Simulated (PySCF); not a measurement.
Species: 3-phenylpropionitrile, C₉H₉N.
Atom-mapped SMILES: `[N:1]#[C:2][CH2:3][CH2:4][c:5]1[cH:6][cH:7][cH:8][cH:9][cH:10]1` (hydrogens: H11, H12 on C3; H13, H14 on C4; H15 on C6; H16 on C7; H17 on C8; H18 on C9; H19 on C10)

Geometry (PBE0-D3(BJ)/def2-SVP, Å), atoms numbered from 1 in this order:
```xyz
19
C9H9N angstrom
N     -2.961    1.515    0.371
C     -2.709    0.401    0.188
C     -2.376   -0.994   -0.079
C     -1.264   -1.155   -1.130
C      0.060   -0.599   -0.678
C      0.386    0.745   -0.894
C      1.595    1.265   -0.435
C      2.497    0.449    0.246
C      2.182   -0.891    0.467
C      0.973   -1.408    0.008
H     -2.072   -1.464    0.870
H     -3.294   -1.504   -0.412
H     -1.583   -0.671   -2.065
H     -1.163   -2.230   -1.344
H     -0.318    1.393   -1.421
H      1.833    2.316   -0.612
H      3.445    0.856    0.603
H      2.885   -1.539    0.996
H      0.734   -2.462    0.180
```

Level of theory: TDDFT B3LYP/def2-SVPD, vertical, gas phase, core orbitals frozen in the response in PySCF 2.14.0, density-fitted response routines.

Ground-to-excited transition dipoles (e·a0, same axes as the geometry; the sign carries no meaning), for the states with f of 0.002 or more among the lowest 8:

```tsv
state	E (eV)	μx	μy	μz
S2	5.929	-0.456	-0.077	-0.076
S3	6.381	0.392	0.203	0.117
S4	6.530	-0.052	0.293	-0.045
S5	6.724	0.043	1.053	-0.382
S6	6.758	1.718	0.380	0.475
S7	6.926	-0.271	0.651	-0.431
S8	7.024	0.163	0.204	0.033
```

Problem. What oscillator strength does each state have?

Solution. f = (2/3) ΔE |μ|² with ΔE in hartree (27.2114 eV).

| state | \|μ\|² (au) | \|μ\| (D) | f |
| --- | --- | --- | --- |
| S2 | 0.219 | 1.19 | 0.032 |
| S3 | 0.208 | 1.16 | 0.033 |
| S4 | 0.091 | 0.76 | 0.015 |
| S5 | 1.257 | 2.85 | 0.207 |
| S6 | 3.323 | 4.63 | 0.550 |
| S7 | 0.683 | 2.10 | 0.116 |
| S8 | 0.070 | 0.67 | 0.012 |

Problem. Which bond between heavy atoms lies closest to the direction of the S6 transition dipole?

Solution. C4–C5, C9–C10 and C6–C7, at 10° from it; next C5–C10 and C7–C8 at 52°.

Problem. What angle do the transition dipoles of S6 and S8 make?

Solution. |cos θ| = |μa·μb| / (|μa| |μb|) = 0.78, so θ ≈ 39° (taken between 0 and 90°, since the signs are arbitrary).

Problem. What peak molar absorption coefficient would the strongest computed level give as a lone Gaussian band 0.3 eV wide at half height?

Solution. ε(max) = 2.175×10⁸ f / FWHM, with the width in cm⁻¹. S6: 2.175×10⁸ × 0.5503 / 2420 ≈ 49000 L mol⁻¹ cm⁻¹.

All these states lie below the vertical ionisation energy of 9.10 eV (ΔSCF).

One conformer stands for the species.

Time and hardware: the TDDFT B3LYP/def2-SVPD run behind this (19 atoms in its input) took 4.8 min (wall time) on one thread (processor not recorded).
